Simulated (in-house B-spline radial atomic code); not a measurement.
RPA and G0W0 on Hartree-Fock: Sg VII (Sg6+)

Configuration [Rn] 5f14, mean-field start Hartree-Fock. Computed with an all-electron radial atomic-structure program (B-spline basis): all electrons, scalar-relativistic (spin-free one-electron X2C), finite nucleus, each spin shell either full or empty, empty states to l = 9 with an (l + 1/2)⁻⁴ tail; G0W0 by contour deformation at full frequency.

Without the two-electron picture change, the correlation of inner shells comes somewhat too large for so heavy an element.

Command:
```bash
python run_gw.py task.json out
```
Settings (radii: box in bohr, nucleus in fm):
```
Z                        106
electrons                100
configuration            [Rn] 5f14
hamiltonian              x2c
method                   hf
lmax                     9
rms_radius               5.96664
spin_polarised           False
box_radius               9.29
intervals                66
```

Run time, properties included: 9.2 s on 1 thread of Arm Neoverse N1 (shared host).

Energies (hartree):

```tsv
term	value
mean-field total	-40513.07036
Hartree-Fock functional on these orbitals	-40513.07036
direct second order	-10.44
second-order exchange	2.534
SOSEX correction	2.4181
```

(1) What is the RPA correlation energy, and what remains with SOSEX?

Quasi-particle levels (eV):

```
level  occupied  mean field  Σx - vxc     Σc  QP weight     G0W0
   5f       yes     -110.40      0.00      ?          ?        ?
   6p       yes     -116.64      0.00  -1.04      0.976  -117.68
   6d        no      -56.84      0.00  -1.45      0.984   -58.28
```

G0W0 = mean field + (Σx - vxc) + Σc, with Σc (partial-wave tail included) taken at the quasi-particle energy. Only the outer levels were computed. Levels of low weight are left out.

(2) Where does G0W0 put 5f?

Results:

(1) RPA gives -9.3683 hartree (-2.55 eV per electron); RPA + SOSEX gives -6.9502, and the second-order doubles (MP2) -7.906 hartree. SOSEX takes back 26 % of the RPA value.

(2) At -109.80 eV, with Σc = 0.59 eV and a quasi-particle weight of 0.967. The tabulated removal energy is 109 ± 2 eV (NIST, tabulated theory); the calculation leaves out spin-orbit coupling, Breit and QED terms, and what these don't explain is the method's own error.
